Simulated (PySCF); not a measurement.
Compound: Mo(NH3)(CO)5, C₅H₃MoNO₅ (singlet state).
Bonds: Mo1–N2, Mo1–C6, Mo1–C8, Mo1–C10, Mo1–C12, Mo1–C14, C6–O7, C8–O9, C10–O11, C12–O13, C14–O15. Hydrogens: H3, H4, H5 on N2.

A linear-response calculation (PySCF, def2-SVPD basis, gas phase, vertical, core orbitals frozen in the response) gave these numbers; the functional is withheld.

Orbital energies (eV): HOMO-3 -12.11, HOMO-2 -7.77, HOMO-1 -7.42, HOMO -7.42, LUMO -1.13, LUMO+1 -0.15, LUMO+2 -0.14.

```tsv
state	E (eV)	f	main configurations (H = HOMO, L = LUMO)
S1	3.13	0.018	H-1/H→L (≥86%), H-2→L+1/L+2 (≥9%)
S2	3.13	0.018	H-1/H→L (≥86%), H-2→L+1/L+2 (≥9%)
S3	3.19	0.0000	H-2→L (92%)
S4	3.59	0.0000	H-1/H→L+1/L+2 (≥85%)
S5	3.67	0.0000	H-1/H→L+1/L+2 (≥89%)
S6	3.90	0.0000	H-1/H→L+1/L+2 (≥91%)
```

Triplets, Tamm–Dancoff:

```csv
state,E (eV),λ (nm),"main configurations (H = HOMO, L = LUMO)"
T1,2.69,461.3,H-1/H→L (≥90%)
T2,2.69,461.2,H-1/H→L (≥90%)
T3,3.06,405.3,H-2→L (91%)
```

Vertical ionisation energy by ΔSCF with the same functional: 7.77 eV. Mean static polarisability: 137.2 au.

Orbitals of the list HOMO-3 to LUMO+2 that lie within 0.01 eV of each other are written together with a slash and their weights summed (≥ marks a lower bound); for degenerate orbitals outside that list single weights are arbitrary.

Question: Name the functional.
A. B3LYP
B. HF
C. CAM-B3LYP
D. PBE

Answer: C. CAM-B3LYP is range-separated, 19% exact exchange at short range and 65% at long range (ω = 0.33 bohr⁻¹). In this run −ε(HOMO) = 7.42 eV differs from the ΔSCF value by -0.35 eV, and S1 differs from the orbital gap of 6.29 eV by -3.16 eV. The ratio −ε(HOMO)/IP is 0.95. Usual ranges for neutral molecules in this basis: 0.85 to 0.93 with CAM-B3LYP, 0.5 to 0.7 with PBE, 0.67 to 0.83 with B3LYP; Hartree–Fock can't fall below 1, since the ion's relaxation only lowers the ΔSCF value. The other options: PBE, a GGA without exact exchange; HF, time-dependent Hartree–Fock, 100% exact exchange; B3LYP, a global hybrid with 20% exact exchange.

Computed, not measured: PySCF 2.14.0, density-fitted response routines, TDDFT CAM-B3LYP/def2-SVPD, vertical, gas phase, core orbitals frozen in the response, def2 core potentials past Kr. Geometry: PBE0-D3(BJ)/def2-SVP; no solvent, vibrations or thermal averaging. Spin–orbit coupling is left out.

Hardware: one thread of an AMD EPYC, shared host. Cost: 17 min of wall time (with the writing of density and orbital grids), 1.9 GiB resident at most.
